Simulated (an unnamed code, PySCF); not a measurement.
Gas-phase reaction (SMILES): C[Si](C)(N)N → [CH3] (CH3) + C[Si](N)N; the C-Si bond at the site shown breaks (other sites are not compared here).

Structures are relaxed separately at B3LYP-D3(BJ)/def2-TZVP in the unnamed code, one conformer each, not searched for the lowest. Correlated levels leave the core frozen unless marked. Open shells are spin-unrestricted. Spin-orbit coupling is left out. No relativistic terms. CBS marks a two-point X^-3 extrapolation of the correlation energy; Hartree-Fock from the larger set. Thermal terms are rigid-rotor harmonic-oscillator values from B3LYP-D3(BJ) frequencies (unnamed code or PySCF) at 298.15 K and 1 atm. 1 Eh = 627.5095 kcal/mol.

| species | E, CCSD(T)/CBS(cc-pV(T+d)Z,cc-pV(Q+d)Z) (unnamed code) (Eh) | E, wB97M-V/def2-TZVPD (unnamed code) (Eh) | H - E (Eh) |
|---|---|---|---|
| C[Si](C)(N)N | -480.69492 | -481.29367 | 0.13573 |
| [CH3] (CH3) | -39.77878 | -39.81778 | 0.03371 |
| C[Si](N)N | -440.76027 | -441.31889 | 0.09613 |

Problem. Work out ΔE and ΔH at 298.15 K at the first level, then ΔH at the second.

Solution. 
1. ΔE = [(-39.77878) + (-440.76027)] - [(-480.69492)] = 0.15587 Eh = 97.8 kcal/mol at CCSD(T)/CBS(cc-pV(T+d)Z,cc-pV(Q+d)Z).
2. The terms H - E add up to -0.00589 Eh, so ΔH = (0.15587 + (-0.00589))×627.5095 = 94.1 kcal/mol.
3. At wB97M-V/def2-TZVPD the same steps give ΔE = 98.5 and ΔH = 94.8 kcal/mol, a shift of +0.7 from the first level.
4. These values are not checked against measurement here, since the tables used lack a sound gas-phase enthalpy of formation for at least one species.
